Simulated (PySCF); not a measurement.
Bonds: Ru1-C2, Ru1-C5, Ru1-C6, Ru1-C7, Ru1-C8, Ru1-C18, Ru1-C19, Ru1-C21, Ru1-C22, Ru1-C24, C2-C3, C2-C5, C2-C8, C3-C4, C5-C6, C6-C7, C7-C8, C18-C19, C19-C20, C19-C21, C21-C22, C22-C23, C22-C24. C3 carries H9, H10; C4 carries H11, H12, H13; C5 carries H14; C6 carries H15; C7 carries H16; C8 carries H17; C18 carries H25, H34; C20 carries H26, H27, H28; C21 carries H29; C23 carries H30, H31, H32; C24 carries H33, H35.

Geometry: PBE0-D3(BJ)/def2-SVP; GIAO absolute shieldings from PySCF 2.14.0 with density-fitted response routines, gas phase, scalar relativity only through the core potential, averaged over equivalent atoms.

At PBE0/pcSseg-1 (def2-TZVP on Ru) (378 basis functions):
```csv
atoms,σ (ppm)
C21,85.2
C2,86.0
C19/C22,89.1
C6/C7,99.0
C5/C8,99.8
C18/C24,134.8
C20/C23,154.4
C3,156.3
C4,163.7
H29,26.53
H14/H17,27.26
H15/H16,27.26
H9/H10,28.70
H26/H27/H28/H30/H31/H32,29.52
H11/H12/H13,30.08
H25/H33/H34/H35,30.26
```

Q: Predict the values at wB97X-D/pcSseg-1 (def2-TZVP on Ru) on the same geometry.

A: 
```tsv
atoms	σ at wB97X-D/pcSseg-1 (def2-TZVP on Ru)	change
C21	85.4	+0.2
C2	86.1	+0.1
C19/C22	88.7	-0.4
C6/C7	99.7	+0.7
C5/C8	99.7	-0.1
C18/C24	136.7	+1.9
C20/C23	154.6	+0.2
C3	157.0	+0.7
C4	163.5	-0.2
H29	26.68	+0.15
H14/H17	27.37	+0.11
H15/H16	27.44	+0.18
H9/H10	28.86	+0.16
H26/H27/H28/H30/H31/H32	29.66	+0.14
H11/H12/H13	30.18	+0.10
H25/H33/H34/H35	30.48	+0.22
```

The largest change is at C18/C24 (carbon bonded to C, Ru, 2 H). Cost: 378 basis functions. The order of the carbon signals changes between the two levels.

Ru is described by an effective core potential, so it has no shielding of its own here; spin–orbit effects on the atoms bonded to it, which can be large, are absent, and the values of these neighbours are rough. The averaged H atoms aren't alike in the static structure (σ from 29 to 32 ppm); the average presumes fast exchange among these sites.

Wall times with 35 atoms in the input: PBE0/pcSseg-1 Ru:def2-TZVP NMR shielding, 3.9 min; wB97X-D/pcSseg-1 Ru:def2-TZVP NMR shielding, 4.3 min. They ran on 2 threads of Intel Xeon Platinum 8259CL. Each time covers all that its run computed. The hosts were shared with other jobs, which can slow a run.
